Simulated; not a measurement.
VCl2(IH)2 (C6H8Cl2N4V). Charge 0, multiplicity 4. Geometry r2SCAN-D4/def2-SVP; atoms count from 1.

```xyz
21

V     1.707   -0.354    0.780
Cl    1.077    0.582    2.889
Cl    2.561   -1.335   -1.227
C     1.028    1.308   -0.243
N     1.100    1.562   -1.575
C     0.555    2.786   -1.904
C     0.118    3.334   -0.727
N     0.420    2.415    0.257
H     1.540    0.874   -2.188
H     0.519    3.169   -2.921
H    -0.370    4.285   -0.525
H     0.263    2.484    1.263
C     0.004   -1.522    0.714
N    -1.009   -1.581    1.616
C    -1.981   -2.490    1.252
C    -1.564   -3.035    0.066
N    -0.361   -2.428   -0.230
H    -0.965   -0.993    2.450
H    -2.871   -2.681    1.847
H    -2.024   -3.789   -0.568
H     0.256   -2.592   -1.026
```

(1) Estimate the Mulliken populations from the PBE0/def2-TZVP orbitals of the program.

(2) Where does the spin sit?

(3) And the Mayer bond orders between heavy atoms (over 0.3)?

Answers

(1) 
| atom | charge (e) | spin (α − β) | d electrons |
| --- | --- | --- | --- |
| V1 | 0.48 | 3.08 | 3.70 |
| Cl2 | -0.57 | -0.01 | – |
| Cl3 | -0.57 | -0.01 | – |
| C4 | 0.03 | -0.11 | – |
| N5 | -0.17 | 0.04 | – |
| C6 | -0.09 | 0.01 | – |
| C7 | -0.09 | 0.01 | – |
| N8 | -0.17 | 0.04 | – |
| H9 | 0.26 | 0.00 | – |
| H10 | 0.16 | 0.00 | – |
| H11 | 0.16 | 0.00 | – |
| H12 | 0.26 | 0.00 | – |
| C13 | 0.03 | -0.11 | – |
| N14 | -0.17 | 0.04 | – |
| C15 | -0.09 | 0.01 | – |
| C16 | -0.09 | 0.01 | – |
| N17 | -0.17 | 0.04 | – |
| H18 | 0.26 | 0.00 | – |
| H19 | 0.16 | 0.00 | – |
| H20 | 0.16 | 0.00 | – |
| H21 | 0.26 | 0.00 | – |
Mulliken values depend strongly on the basis.

(2) Summed by element: V 3.08, Cl -0.01, C -0.21, N 0.14, H 0.00, of 3 unpaired in all. Largest on single atoms: V1 3.08, C4 -0.11, C13 -0.11.

(3) V1–Cl2 0.70 (2.39 Å); V1–Cl3 0.70 (2.39 Å); V1–C4 0.72 (2.07 Å); V1–C13 0.72 (2.07 Å); C4–N5 1.31 (1.36 Å); C4–N8 1.30 (1.36 Å); N5–C6 1.16 (1.38 Å); C6–C7 1.68 (1.37 Å); C7–N8 1.16 (1.38 Å); C13–N14 1.31 (1.36 Å); C13–N17 1.30 (1.36 Å); N14–C15 1.16 (1.38 Å); C15–C16 1.68 (1.37 Å); C16–N17 1.16 (1.38 Å).
